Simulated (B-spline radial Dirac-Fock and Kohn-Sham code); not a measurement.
# Energy-loss ionisation edge M1 (3s) of Te

System: the Te atom in the configuration 1s2 2s2 2p6 3s2 3p6 3d10 4s2 4p6 4d10 5s2 5p4. Level of theory: the first Born approximation with generalised oscillator strengths from a Dirac-Hartree-Slater potential (longitudinal and transverse terms; continuum final states only, so no white lines or fine structure); a radial B-spline solver. The edge is taken at 1006.0 eV (tabulated value).

Generalised oscillator strength df/dE of the whole subshell in 10⁻³ per eV, against momentum transfer:

```csv
q (1/a₀),10 eV above,65 eV above,125 eV above,300 eV above
0.0400,0.695,0.681,0.642,0.528
0.0527,0.695,0.681,0.642,0.528
0.0695,0.695,0.681,0.642,0.528
0.0916,0.695,0.681,0.642,0.528
0.121,0.695,0.681,0.642,0.528
0.159,0.695,0.681,0.642,0.528
0.210,0.696,0.682,0.642,0.529
0.277,0.697,0.682,0.643,0.529
0.365,0.698,0.683,0.644,0.530
0.481,0.700,0.685,0.645,0.531
0.634,0.703,0.688,0.647,0.533
0.836,0.708,0.693,0.652,0.536
1.10,0.716,0.702,0.659,0.542
1.45,0.729,0.719,0.673,0.552
1.91,0.747,0.749,0.698,0.569
2.52,0.767,0.806,0.743,0.599
3.33,0.772,0.903,0.819,0.650
4.39,0.728,1.03,0.926,0.736
5.78,0.602,1.11,1.01,0.851
7.62,0.416,0.965,0.912,0.888
10.0,0.237,0.567,0.567,0.653
13.2,0.0897,0.180,0.190,0.249
17.5,0.0117,0.0198,0.0219,0.0321
23.0,0.000273,0.000300,0.000312,0.000385
30.3,0.000895,0.000970,0.00103,0.00118
40.0,0.000214,0.000236,0.000254,0.000304
```

As q goes to zero the values tend to the optical oscillator strength. At 300 eV above the edge the largest value on this grid is at q = 7.62 per a₀; a free electron at rest would take up the loss of 1306 eV at q = 9.80 per a₀, where the Bethe ridge forms once the loss is well above the edge energy.

Values without a named source are computed, but for edge energies of neutral atoms, which are taken from tables.
